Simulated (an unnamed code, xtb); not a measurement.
Isomers of C4H4F2OSe in order of energy

5 gas-phase structures of C4H4F2OSe, from a drawn sample of its isomers (lower ones may exist). Each was relaxed with GFN2-xTB; where two conformers were screened, the lower at r2SCAN-D4/def2-SVP is listed:

A. `CO[C@@H]1[Se]C(F)=C1F`, a singlet
B. `C[Se]/C(F)=C(/F)C=O`, a singlet
C. `O=C/C(F)=C/[Se]CF`, a singlet
D. `FC1=C[Se]CO[C@@H]1F`, a singlet
E. `C[Se]C(F)(F)C=C=O`, a singlet

Problem. Make a reasoned guess at their ranking by r2SCAN-D4/def2-SVP single-point energy.

Solution. Calculated order at r2SCAN-D4/def2-SVP: E (0.000), D (0.071), C (0.410), B (0.517), A (1.489) eV.

Energies above the lowest of each column, in eV; the last columns are at PBE0-D3(BJ)/def2-SVP geometries and were run for some of them only (a dash: not run or not comparable):

```tsv
structure	GFN2-xTB	HF/STO-3G	r2SCAN-D4/def2-SVP	PBE0-D3(BJ)/def2-SVP	CCSD(T)/def2-SVP + ΔMP2/def2-TZVPP
E	0.477	1.302	0.000	0.042	0.017
D	0.000	0.000	0.071	0.000	0.000
C	1.015	1.490	0.410	0.463	0.393
B	0.971	1.500	0.517	0.538	–
A	1.087	1.033	1.489	–	–
```

CCSD(T)/def2-SVP + ΔMP2/def2-TZVPP has D and E within 1 kcal/mol of each other at the bottom, and every level picks one of them. CCSD(T)/def2-SVP + ΔMP2/def2-TZVPP orders those it was run on as D (0.000), E (0.017), C (0.393) eV. Less than 1 kcal/mol parts D and E, so the order within that pair means little. Flexible structures stand in one conformer each, not always the lowest. Frequencies (GFN2-xTB) were run for C, D, E alone. The ΔMP2 step shifts differences by up to 0.151 eV, which makes them less sure. ΔMP2 is the change of the MP2 energy from the smaller to the larger basis.

Over these structures GFN2-xTB departs from r2SCAN-D4/def2-SVP by 0.360 eV on average once a common shift is removed. The r2SCAN-D4/def2-SVP energy: about 2.2 s on a shared host (unnamed code, xtb 6.7.1).

Hardware used for the timed runs behind this: 4 threads of Arm Neoverse V1. The machines were shared, and the unnamed code was a development build.
